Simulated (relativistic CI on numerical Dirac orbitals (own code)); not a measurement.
**Line list: Electric-dipole lines, Th72+**

Method of calculation: Dirac-Coulomb-Breit CI, KLI orbitals optimised for each configuration, a model potential for QED, unscaled Slater integrals (own radial code, finite nucleus).

CI space (outside the closed core [Ne]): 3s2 3p6, 3s2 3p5 3d, 3s 3p6 3d, 3s2 3p5 4s, 3s2 3p5 4p, 3s2 3p5 4d, 3s2 3p5 4f, 3s 3p6 4s, 3p6 3d2, 3p5 3d3, 3p5 3d2 4s, 3p5 3d2 4p, 3p5 3d2 4d, 3p5 3d2 4f, 3p6 3d 4s, 3p5 3d 4s2, 3p5 3d 4s 4p, 3p5 3d 4s 4d, 3p5 3d 4s 4f. Double excitations out of closed p, d and f shells are left out; levels of such configurations are missing from the list, as are those of other unlisted configurations, and high levels can miss mixing partners.

| λ vac (nm) | Lower | Upper | A (s⁻¹) | E lower (10³ cm⁻¹) | E upper (10³ cm⁻¹) |
| --- | --- | --- | --- | --- | --- |
| 0.23489 | 3s2 3p6 1S_0 [1] | 3s2 3p5 4d 3D°_1 [170] | 2.19e+14 | 0.0 | 42573.6 |
| 0.27912 | 3s2 3p6 1S_0 [1] | 3s2 3p5 4d 1P°_1 [115] | 4.87e+14 | 0.0 | 35826.7 |
| 0.29195 | 3s2 3p5 3d 3F°_2 [10] | 3s2 3p5 4f 3G_3 [173] | 4.69e+14 | 9880.0 | 44132.0 |
| 0.29207 | 3s2 3p5 3d 3P°_0 [2] | 3s2 3p5 4f 3D_1 [126] | 2.39e+14 | 2475.2 | 36713.2 |
| 0.29233 | 3s2 3p5 3d 3F°_3 [4] | 3s2 3p5 4f 3F_3 [132] | 9.47e+13 | 2626.9 | 36834.9 |
| 0.29249 | 3s2 3p5 3d 3P°_1 [3] | 3s2 3p5 4f 3D_2 [131] | 2.84e+14 | 2603.9 | 36793.3 |
| 0.29274 | 3s2 3p5 3d 3D°_2 [5] | 3s2 3p5 4f 3F_3 [132] | 3.71e+14 | 2674.9 | 36834.9 |
| 0.29280 | 3s2 3p5 3d 3F°_3 [4] | 3s2 3p5 4f 3G_4 [129] | 4.65e+14 | 2626.9 | 36780.5 |
| 0.29310 | 3s2 3p5 3d 3D°_2 [5] | 3s2 3p5 4f 3D_2 [131] | 1.59e+14 | 2674.9 | 36793.3 |
| 0.29318 | 3s2 3p5 3d 3P°_1 [3] | 3s2 3p5 4f 3D_1 [126] | 2.30e+14 | 2603.9 | 36713.2 |
| 0.29458 | 3s2 3p5 3d 3D°_1 [11] | 3s2 3p5 4f 3F_2 [174] | 4.12e+14 | 10269.7 | 44215.8 |
| 0.30324 | 3s2 3p5 3d 3F°_4 [6] | 3s2 3p5 4f 3F_4 [135] | 5.04e+13 | 4119.8 | 37096.8 |
| 0.30381 | 3s2 3p5 3d 3P°_2 [12] | 3s2 3p5 4f 3D_3 [175] | 4.60e+14 | 11467.5 | 44383.1 |
| 0.30412 | 3s2 3p5 3d 3F°_3 [13] | 3s2 3p5 4f 3G_4 [176] | 4.77e+14 | 11519.0 | 44400.6 |
| 0.30423 | 3s2 3p5 3d 3F°_4 [6] | 3s2 3p5 4f 3G_5 [133] | 4.78e+14 | 4119.8 | 36990.0 |
| 0.30427 | 3s2 3p5 3d 1D°_2 [7] | 3s2 3p5 4f 1F_3 [134] | 3.97e+14 | 4180.8 | 37046.7 |
| 0.30486 | 3s2 3p5 3d 3D°_3 [8] | 3s2 3p5 4f 3F_4 [135] | 4.26e+14 | 4295.1 | 37096.8 |
| 0.30533 | 3s2 3p5 3d 3D°_3 [8] | 3s2 3p5 4f 1F_3 [134] | 8.23e+13 | 4295.1 | 37046.7 |
| 0.30733 | 3s2 3p5 3d 1P°_1 [9] | 3s2 3p5 4f 1D_2 [136] | 3.82e+14 | 4602.9 | 37141.3 |
| 0.33024 | 3s2 3p6 1S_0 [1] | 3s2 3p5 4s 1P°_1 [54] | 8.24e+13 | 0.0 | 30281.0 |
| 0.33267 | 3p6 3d2 3F_2 [18] | 3p5 3d2 4s 3G°_3 [188] | 8.26e+13 | 24818.6 | 54878.3 |
| 0.96081 | 3p6 3d2 3F_2 [18] | 3p5 3d3 3D°_1 [111] | 2.24e+13 | 24818.6 | 35226.4 |
| 0.97072 | 3p6 3d2 1G_4 [22] | 3p5 3d3 1F°_3 [130] | 1.69e+13 | 26488.9 | 36790.6 |
| 0.97374 | 3s2 3p6 1S_0 [1] | 3s2 3p5 3d 3D°_1 [11] | 1.77e+13 | 0.0 | 10269.7 |
| 0.97524 | 3p6 3d2 3F_3 [20] | 3p5 3d3 3D°_2 [123] | 1.70e+13 | 26342.8 | 36596.6 |
| 0.97843 | 3p6 3d2 1G_4 [22] | 3p5 3d3 1G°_4 [125] | 2.02e+13 | 26488.9 | 36709.4 |
| 0.97983 | 3p6 3d2 3P_2 [21] | 3p5 3d3 3F°_3 [124] | 9.97e+12 | 26457.8 | 36663.7 |
| 0.98348 | 3p6 3d2 3F_4 [28] | 3p5 3d3 3G°_5 [151] | 1.49e+13 | 27952.7 | 38120.7 |
| 0.98354 | 3p6 3d2 3F_4 [28] | 3p5 3d3 3F°_4 [150] | 1.51e+13 | 27952.7 | 38120.0 |
| 0.99792 | 3p6 3d2 3F_2 [18] | 3p5 3d3 3F°_2 [107] | 1.24e+13 | 24818.6 | 34839.4 |
| 1.0145 | 3s2 3p5 3d 1D°_2 [7] | 3s 3p6 3d 1D_2 [17] | 1.03e+13 | 4180.8 | 14038.2 |
| 1.0232 | 3s2 3p5 3d 3F°_3 [4] | 3s 3p6 3d 3D_2 [15] | 1.85e+13 | 2626.9 | 12400.0 |
| 1.0236 | 3s2 3p5 3d 3F°_4 [6] | 3s 3p6 3d 3D_3 [16] | 1.71e+13 | 4119.8 | 13889.4 |
| 1.0264 | 3s2 3p5 3d 3D°_3 [8] | 3s 3p6 3d 1D_2 [17] | 8.19e+12 | 4295.1 | 14038.2 |
| 1.0283 | 3s2 3p5 3d 3D°_2 [5] | 3s 3p6 3d 3D_2 [15] | 6.39e+12 | 2674.9 | 12400.0 |
| 1.0288 | 3s2 3p5 3d 3P°_1 [3] | 3s 3p6 3d 3D_1 [14] | 1.06e+13 | 2603.9 | 12323.9 |
| 1.0364 | 3s2 3p5 3d 3D°_2 [5] | 3s 3p6 3d 3D_1 [14] | 1.08e+13 | 2674.9 | 12323.9 |
| 1.0423 | 3s2 3p5 3d 3D°_3 [8] | 3s 3p6 3d 3D_3 [16] | 6.89e+12 | 4295.1 | 13889.4 |
| 1.0598 | 3s2 3p5 3d 1P°_1 [9] | 3s 3p6 3d 1D_2 [17] | 6.95e+12 | 4602.9 | 14038.2 |
| 2.1660 | 3p6 3d2 1G_4 [22] | 3p5 3d3 1F°_3 [86] | 2.39e+12 | 26488.9 | 31105.8 |
| 2.1674 | 3p6 3d2 3F_4 [28] | 3p5 3d3 3D°_3 [100] | 2.50e+12 | 27952.7 | 32566.6 |
| 2.1725 | 3s2 3p6 1S_0 [1] | 3s2 3p5 3d 1P°_1 [9] | 2.47e+12 | 0.0 | 4602.9 |
| 2.2062 | 3p6 3d2 1G_4 [22] | 3p5 3d3 1G°_4 [84] | 2.43e+12 | 26488.9 | 31021.6 |
| 2.2083 | 3p6 3d2 3F_2 [18] | 3p5 3d3 3G°_3 [49] | 1.74e+12 | 24818.6 | 29347.0 |
| 2.2352 | 3p6 3d2 3F_4 [28] | 3p5 3d3 3F°_4 [98] | 2.15e+12 | 27952.7 | 32426.5 |

Terms are leading LS components. Brackets give the number of a level in order of energy, since labels repeat. The list gives strong lines, with weight on those to low levels, without lines whose two gauges differ by over a factor of 2.5, among the lowest 200 of 1944 levels, so that lines to higher ones, which can be the strongest, are missing. Levels whose partners in the same complex of configurations lie outside the list can be far off, and so can their lines. Rates are taken at the computed energies, electric ones in the length gauge.

At this charge energies of transitions that change n are usually good to better than 1 %, and those within a shell (Δn = 0) to a few per cent.

**Question.** From the table, what is the radiative lifetime of 3s 3p6 3d 1D_2?

**Answer.** The listed rates from this level add up to about 2.55e+13 s⁻¹, 98 % of its decay; with all channels τ = 3.86e-14 s.

LS names give the leading component of a level, which can be under half, so a name can repeat, a term be missing and a line seem to break the LS rules.

The run behind this took 2.5 s of wall time on one thread of Arm Neoverse N1. The host was shared with other jobs.
